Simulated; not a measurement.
Stepwise reaction of `N[SiH2]C[SiH2]N` with hydrogen fluoride, as a gas-phase model of exchange steps in deposition or etching. ΔE in kJ/mol.

Computed with an electronic-structure code on PBE0-D4/def2-TZVP structures; ΔE is electronic, products minus reactants. CBS: MP2 limit from def2 TZ/QZ plus the TZ coupled-cluster correction, frozen cores. This one scheme is used for every species. DFT in def2-TZVPP. B3LYP here is the variant with VWN-RPA as its local correlation; programs differ in this. Each species was taken in one conformer, which may not be the lowest.

| step | reaction | PBE-D4 | B3LYP-D4 | ωB97M-V | CCSD(T)/CBS |
| --- | --- | --- | --- | --- | --- |
| 1 | `N[SiH2]C[SiH2]N` + H–F → `N[SiH2]C[SiH](N)F` + H₂ | -141.3 | -149.8 | -149.5 | -145.3 |
| 2 | `N[SiH2]C[SiH](N)F` + H–F → `N[Si@H](F)C[Si@@H](N)F` + H₂ | -135.2 | -144.1 | -146.2 | -140.3 |

Question: By hand: ΔE of the 2 steps together at CCSD(T)/CBS.

Answer: (-145.3) + (-140.3) = -285.6 kJ/mol, or -142.8 kJ/mol a step.

In ΔE each step is higher than the one before. All are downhill at CCSD(T)/CBS. PBE-D4 differs from CCSD(T)/CBS by 4.0 to 5.1 kJ/mol a step. Isolated molecules leave out the surface, adducts and barriers. Largest T1 diagnostic: 0.011.

Wall-clock times of runs on species here (2 to 15 atoms): B97M-V/def2-TZVPP single point (2 runs), 0.15 to 0.45 s each on 2 threads; PBE0-D4/def2-TZVP relaxation (5 runs), 0.15 s to 2.7 min each on 2 threads, plus one NVIDIA H100 GPU for 3 of the runs. The processor was AMD EPYC 7R13 (where recorded). Some hosts and some GPUs were shared, so the times are rough. The program was a development build.
